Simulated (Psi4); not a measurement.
Psi4 was given this input:
```
memory 2 GB

molecule {
0 1
C     2.03595225   -0.24490012    0.06530847
C     0.71020118   -0.09433246    0.02213507
C    -0.09321437    1.14340710    0.07921470
N    -1.34077768    0.84922154    0.00694022
C    -1.35987892   -0.54994971   -0.09542839
N    -0.21794272   -1.13210822   -0.09109305
H     2.47963118   -1.22444020    0.01229451
H     2.69134837    0.60482427    0.15375163
H     0.27709502    2.14675307    0.16717704
H    -2.29539260   -1.07227925   -0.17153248
}

set {
  basis def2-svpd
}

energy('pbe')
print_variables()
```

Q: What nuclear repulsion energy does PBE/def2-SVPD (Psi4) give?

A: 207.1535 Eh

Q: Predict the total energy from PBE/def2-SVPD.

A: -263.7839 Eh

Q: Estimate the number of basis functions that PBE/def2-SVPD returns for this input.

A: 152

Q: Roughly what does it cost on one core?

A: about 16 core-seconds (a rough figure).
